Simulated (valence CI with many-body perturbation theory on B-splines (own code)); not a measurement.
# E1 transitions of Db XXIII

Method: valence CI with perturbative core correlation (CI+MBPT): five valence electrons over a frozen Dirac-Fock core [Xe] 4f14 5d10, radial functions for each j: 7 s, 7 p, 7 d, 7 f, 4 g, 2 h, with the one-electron correlation potential Σ1, the two-electron term Σ2, the three-electron term Σ3, Breit, model QED; selected CI, second order for the rest, scaled by the run's own slope (own B-spline code, finite nucleus).

No measured levels were compared; by estimate terms of the open shell hold to a few per cent of their energy, and close levels can change places; configurations with another count of f electrons can be misplaced by thousands of cm⁻¹. Core correlation moves these levels by up to 13000 cm⁻¹, and in measured spectra 5 to 20 % of such shifts remained as error; rates that hang on mixing are uncertain with them. Among the levels kept, up to 390 cm⁻¹ of a level comes from second order outside the variational space, and about a tenth of that is noise between levels of different J, which matters for small intervals. The start configuration was taken from a lighter ion of the sequence.

Lines 1 to 50 of 123 in falling wavelength, among levels below 19.463 eV, chosen from the strongest by gf and those to the six lowest levels. Wavelengths and rates use the calculated energies, so an error of 2000 cm⁻¹ moves a line at 12660 Å by 25 % and its rate by three times that or more. Electric multipoles are in the length gauge, E1 and E2 with the static RPA response of the core. Weak lines are less certain than strong ones. Lines between different terms over intervals too small for the method are left out, as are lines whose strength nearly cancels. Where a level lies close to another of its J and parity, the split of strength between their lines is uncertain. The highest levels of a list are the least certain.

Levels are named by their leading jj configuration (3d3/2^4 stands for four electrons in 3d with j = 3/2), which in mixed levels can hold well under half, so a name can repeat and another be missing. Letters in brackets count levels of one name in rising energy.

```
λ vac (Å)                           Upper                            Lower   A (s⁻¹)  log gf  Branch %
    12660        (5f5/2^3 5f7/2 6s) J=9/2   (5f5/2 5f7/2^2 6s^2) J=7/2 [d]  1.69e+00   -6.39       0.0
     8948       (5f5/2^3 5f7/2 6s) J=11/2             (5f7/2^3 6s^2) J=9/2  2.72e+00   -6.41       0.0
     8454        (5f5/2^3 5f7/2 6s) J=5/2             (5f7/2^3 6s^2) J=3/2  6.15e+00   -6.40       0.0
     7562        (5f5/2^3 5f7/2 6s) J=9/2   (5f5/2 5f7/2^2 6s^2) J=7/2 [c]  5.93e+00   -6.29       0.0
     7416  (5f5/2 5f7/2^2 6s^2) J=7/2 [c]               (5f5/2^4 6s) J=9/2  6.66e+00   -6.36       0.7
     7051        (5f5/2^3 5f7/2 6s) J=7/2   (5f5/2 5f7/2^2 6s^2) J=7/2 [d]  8.01e+00   -6.32       0.0
     6984              (5f5/2^4 6s) J=9/2   (5f5/2 5f7/2^2 6s^2) J=7/2 [b]  9.29e+00   -6.17       0.0
     6610              (5f5/2^4 6s) J=5/2   (5f5/2 5f7/2^2 6s^2) J=5/2 [b]  4.49e+01   -5.75       0.0
     6166              (5f5/2^4 6s) J=7/2   (5f5/2 5f7/2^2 6s^2) J=7/2 [a]  8.90e+00   -6.39       0.1
     5379              (5f5/2^4 6s) J=7/2   (5f5/2 5f7/2^2 6s^2) J=9/2 [a]  1.01e+01   -6.46       0.1
     5317  (5f5/2 5f7/2^2 6s^2) J=7/2 [d]               (5f5/2^4 6s) J=9/2  1.70e+01   -6.24       1.5
     5127        (5f5/2^3 5f7/2 6s) J=7/2   (5f5/2 5f7/2^2 6s^2) J=7/2 [c]  1.94e+01   -6.21       0.0
     4920              (5f5/2^4 6s) J=5/2   (5f5/2 5f7/2^2 6s^2) J=3/2 [b]  1.15e+02   -5.60       0.0
     4343              (5f5/2^4 6s) J=3/2       (5f5/2 5f7/2^2 6s^2) J=1/2  2.42e+02   -5.56       0.0
     4243        (5f5/2^3 5f7/2 6s) J=7/2             (5f7/2^3 6s^2) J=9/2  6.37e+01   -5.86       0.0
     4090  (5f5/2 5f7/2^2 6s^2) J=7/2 [c]               (5f5/2^4 6s) J=7/2  1.47e+01   -6.53       1.5
     4008              (5f5/2^4 6s) J=9/2  (5f5/2 5f7/2^2 6s^2) J=11/2 [a]  2.30e+01   -6.26       0.0
     3678              (5f5/2^4 6s) J=9/2   (5f5/2 5f7/2^2 6s^2) J=7/2 [a]  1.55e+01   -6.50       0.0
     3570              (5f5/2^4 6s) J=3/2   (5f5/2 5f7/2^2 6s^2) J=5/2 [a]  5.00e+01   -6.42       0.0
     3547       (5f5/2^3 5f7/2 6s) J=11/2  (5f5/2 5f7/2^2 6s^2) J=13/2 [b]  3.12e+01   -6.15       0.2
     3420              (5f5/2^4 6s) J=5/2   (5f5/2 5f7/2^2 6s^2) J=7/2 [b]  1.73e+02   -5.74       0.0
     3383              (5f5/2^4 6s) J=9/2   (5f5/2 5f7/2^2 6s^2) J=9/2 [a]  1.41e+02   -5.62       0.1
     3123       (5f5/2^3 5f7/2 6s) J=11/2  (5f5/2 5f7/2^2 6s^2) J=11/2 [b]  5.51e+01   -6.01       0.4
     3012        (5f5/2^3 5f7/2 6s) J=7/2   (5f5/2 5f7/2^2 6s^2) J=5/2 [b]  2.80e+01   -6.52       0.0
     2900        (5f5/2^3 5f7/2 6s) J=1/2   (5f5/2 5f7/2^2 6s^2) J=3/2 [b]  8.28e+02   -5.68       0.4
     2863       (5f5/2^3 5f7/2 6s) J=11/2   (5f5/2 5f7/2^2 6s^2) J=9/2 [b]  4.64e+01   -6.16       0.3
     2860              (5f5/2^4 6s) J=3/2   (5f5/2 5f7/2^2 6s^2) J=3/2 [a]  7.36e+02   -5.44       0.1
     2586              (5f5/2^4 6s) J=5/2   (5f5/2 5f7/2^2 6s^2) J=3/2 [a]  1.14e+03   -5.17       0.1
     2538        (5f5/2^3 5f7/2 6s) J=3/2   (5f5/2 5f7/2^2 6s^2) J=3/2 [b]  8.31e+02   -5.49       0.2
     2446        (5f5/2^3 5f7/2 6s) J=1/2       (5f5/2 5f7/2^2 6s^2) J=1/2  6.63e+03   -4.92       3.0
     2437        (5f5/2^3 5f7/2 6s) J=9/2   (5f5/2 5f7/2^2 6s^2) J=7/2 [b]  1.38e+03   -4.91       0.2
     2437        (5f5/2^3 5f7/2 6s) J=9/2   (5f5/2 5f7/2^2 6s^2) J=9/2 [b]  6.46e+01   -6.24       0.0
     2375              (5f5/2^4 6s) J=5/2   (5f5/2 5f7/2^2 6s^2) J=7/2 [a]  4.02e+02   -5.69       0.0
     2370        (5f5/2^3 5f7/2 6s) J=5/2   (5f5/2 5f7/2^2 6s^2) J=3/2 [b]  7.22e+02   -5.44       0.1
     2360              (5f5/2^4 6s) J=9/2   (5f5/2^2 5f7/2 6s^2) J=9/2 [b]  9.84e+02   -5.09       1.0
     2248       (5f5/2^3 5f7/2 6s) J=13/2  (5f5/2 5f7/2^2 6s^2) J=11/2 [b]  8.29e+01   -6.06       0.3
     2240              (5f5/2^4 6s) J=7/2   (5f5/2^2 5f7/2 6s^2) J=7/2 [b]  3.36e+02   -5.69       2.8
     2183        (5f5/2^3 5f7/2 6s) J=3/2       (5f5/2 5f7/2^2 6s^2) J=1/2  7.20e+03   -4.69       1.5
     2129              (5f5/2^4 6s) J=9/2  (5f5/2^2 5f7/2 6s^2) J=11/2 [b]  4.28e+02   -5.54       0.4
     2114        (5f5/2^3 5f7/2 6s) J=7/2   (5f5/2 5f7/2^2 6s^2) J=7/2 [b]  2.48e+03   -4.88       0.4
     2009        (5f5/2^3 5f7/2 6s) J=7/2   (5f5/2 5f7/2^2 6s^2) J=5/2 [a]  6.01e+03   -4.54       1.0
     1994       (5f5/2^3 5f7/2 6s) J=11/2   (5f5/2 5f7/2^2 6s^2) J=9/2 [a]  1.89e+03   -4.87      12.3
     1969        (5f5/2^3 5f7/2 6s) J=3/2   (5f5/2 5f7/2^2 6s^2) J=5/2 [a]  2.70e+03   -5.20       0.6
     1956        (5f5/2^3 5f7/2 6s) J=5/2   (5f5/2 5f7/2^2 6s^2) J=7/2 [b]  5.92e+02   -5.69       0.1
     1936        (5f5/2^3 5f7/2 6s) J=9/2  (5f5/2 5f7/2^2 6s^2) J=11/2 [a]  6.39e+01   -6.45       0.0
     1902              (5f5/2^4 6s) J=7/2   (5f5/2^2 5f7/2 6s^2) J=7/2 [a]  6.73e+03   -4.53      56.2
     1866        (5f5/2^3 5f7/2 6s) J=5/2   (5f5/2 5f7/2^2 6s^2) J=5/2 [a]  1.67e+03   -5.28       0.2
     1856        (5f5/2^3 5f7/2 6s) J=9/2   (5f5/2 5f7/2^2 6s^2) J=7/2 [a]  3.59e+02   -5.73       0.1
     1825              (5f5/2^4 6s) J=7/2   (5f5/2^2 5f7/2 6s^2) J=5/2 [a]  6.82e+02   -5.56       5.7
     1798              (5f5/2^4 6s) J=9/2   (5f5/2^2 5f7/2 6s^2) J=7/2 [b]  5.73e+02   -5.56       0.6
```

Problem. How does gf follow from A for the line at 6610 Å?

Solution. gf = 1.4992 × (2J+1)_upper × A / σ², with σ = 15129 cm⁻¹ and 2J+1 = 6: gf = 1.76e-06.

The calculation behind this needed 24 min (wall time) on one thread of Intel Xeon at 2.3 GHz. The host was shared, so the time is rough.
